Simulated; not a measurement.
One change: `COB(N)S` becomes `COB(N)OC`.

PBE0-D4/def2-TZVP geometries, multiplicity 1. Each molecule was computed in one conformer, which needn't be the lowest.

```json
{"property": "ideal-gas entropy at 298 K and 1 bar (rigid rotor, harmonic PBE0-D4/def2-TZVP) / J/(mol·K)", "`COB(N)S`": "347"}
{"property": "HOMO–LUMO gap (B3LYP/def2-TZVPP) / eV", "`COB(N)S`": "7.15"}
{"property": "LUMO energy (PBE0/def2-TZVPP) / eV", "`COB(N)S`": "0.64"}
{"property": "zero-point energy (PBE0-D4/def2-TZVP) / kJ/mol", "`COB(N)S`": "219.8"}
{"property": "HOMO–LUMO gap (PBE0/def2-TZVPP) / eV", "`COB(N)S`": "7.72"}
{"property": "HOMO–LUMO gap (ωB97M-V/def2-TZVPP) / eV", "`COB(N)S`": "11.45"}
```

(1) What does the change do to each property? (Best estimate.)

Answers

(1) Computed: 
```csv
property,`COB(N)OC`,shift
"ideal-gas entropy at 298 K and 1 bar (rigid rotor, harmonic PBE0-D4/def2-TZVP) / J/(mol·K)",366,19
HOMO–LUMO gap (B3LYP/def2-TZVPP) / eV,7.66,0.51
LUMO energy (PBE0/def2-TZVPP) / eV,0.93,0.29
zero-point energy (PBE0-D4/def2-TZVP) / kJ/mol,307.4,87.6
HOMO–LUMO gap (PBE0/def2-TZVPP) / eV,8.25,0.53
HOMO–LUMO gap (ωB97M-V/def2-TZVPP) / eV,11.94,0.49
```

With PBE0 the HOMO falls by 0.25 eV and the LUMO rises by 0.29 eV, so the gap widens by about 0.54 eV. PBE moves the HOMO by -0.06 eV and ωB97M-V by -0.41 eV. The zero-point energy changes by 87.6 kJ/mol with +9 modes.

B3LYP here is the variant with VWN-RPA as its local correlation; programs differ in this.

Positive LUMOs are unbound, so they and the gaps depend on the basis.

Wall-clock times of runs on species here (11 to 14 atoms): PBE0-D4/def2-TZVPP single point (2 runs), 2 to 2.9 s each; B97M-V/def2-TZVPP single point (2 runs), 6.5 to 9.5 s each; wB97M-V/def2-TZVPP single point (2 runs), 8 to 11 s each; PBE0-D4/def2-TZVP relaxation (2 runs), 54 to 76 s each; PBE0-D4/def2-TZVP vibrational analysis (2 runs), 2.2 to 2.3 min each. They ran on 4 to 8 threads of Arm Neoverse V1. The hosts were shared, and the program was a development build.
